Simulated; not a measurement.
`C[Si](F)(F)[SiH3]` + `O=C[SiH2][SiH2]F` → `O=C[Si](F)(F)[SiH3]` + `C[SiH2][SiH2]F`  (redistribution)

Gas-phase electronic energies from the program, PBE0-D4/def2-TZVP geometries. CCSD(T)/CBS adds triple-zeta CCSD(T) − MP2 to the extrapolated MP2 energy (def2 sets, frozen cores). DFT in def2-TZVPP. Each species was taken in one conformer, which may not be the lowest.

```tsv
level	ΔE (kcal/mol)
ωB97X-V	3.6
PBE	3.8
HF/def2-TZVPP	3.4
MP2/def2-TZVPP	3.5
CCSD/def2-TZVPP	3.5
SCS-MP2/def2-QZVPP	3.3
HF/CBS(def2)	3.4
CCSD/CBS(def2)	3.6
```

Task: What does CCSD(T)/CBS give? (An estimate is asked.)

Result: The calculation gave: +3.7 kcal/mol. The listed levels differ from it by -0.1, 0.1, -0.3, -0.2, -0.2, -0.4, -0.3, -0.1 kcal/mol.

Largest T1 diagnostic among the species: 0.015.

CCSD(T)/CBS has its own doubt, a few kJ/mol and more with outer-core shells, so smaller differences from it don't rank the levels.

Wall-clock times of runs on species here: CCSD(T)/def2-TZVPP single point (4 runs), 68 s to 4.7 min each. They ran on 4 threads of AMD EPYC 7B13 or Arm Neoverse V1. Shared hosts; development build.
